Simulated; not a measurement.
InEt2(nPr) (C₇H₁₇In). Charge 0, multiplicity 1. Geometry PBE-D4/def2-SVP; atoms count from 1.

```csv
atom,x (Å),y (Å),z (Å)
In1,0.207,0.335,0.570
C2,-1.303,1.930,0.882
C3,-0.666,3.308,1.112
H4,-1.932,1.640,1.750
H5,-1.969,1.949,-0.006
H6,-1.431,4.101,1.270
H7,-0.007,3.323,2.006
H8,-0.047,3.634,0.249
C9,0.987,-0.793,2.312
C10,0.022,-1.891,2.782
H11,1.177,-0.065,3.128
H12,1.970,-1.226,2.031
H13,0.413,-2.443,3.666
H14,-0.968,-1.482,3.077
H15,-0.166,-2.651,1.994
C16,0.864,-0.170,-1.484
C17,-0.141,-1.067,-2.225
C18,0.299,-1.424,-3.651
H19,1.856,-0.668,-1.423
H20,1.014,0.780,-2.042
H21,-1.136,-0.570,-2.270
H22,-0.307,-2.010,-1.656
H23,1.270,-1.963,-3.645
H24,-0.443,-2.070,-4.165
H25,0.435,-0.509,-4.266
```

In the def2 sets In takes a core potential; there is no spin–orbit coupling.

(1) Estimate the Mulliken populations from the PBE0/def2-TZVP orbitals of the program.

(2) And the Mayer bond orders between bonded heavy atoms (over 0.3)?

Answers

(1) 
```tsv
atom	charge (e)
In1	0.78
C2	-0.46
C3	-0.40
H4	0.12
H5	0.12
H6	0.13
H7	0.12
H8	0.12
C9	-0.46
C10	-0.40
H11	0.12
H12	0.12
H13	0.13
H14	0.12
H15	0.12
C16	-0.50
C17	-0.23
C18	-0.34
H19	0.12
H20	0.12
H21	0.11
H22	0.10
H23	0.11
H24	0.12
H25	0.11
```
Mulliken values and Mayer orders depend strongly on the basis.

(2) In1–C2 0.81 (2.22 Å); In1–C9 0.81 (2.22 Å); In1–C16 0.78 (2.22 Å); C2–C3 1.01 (1.54 Å); C9–C10 1.01 (1.54 Å); C16–C17 1.03 (1.54 Å); C17–C18 0.99 (1.53 Å).
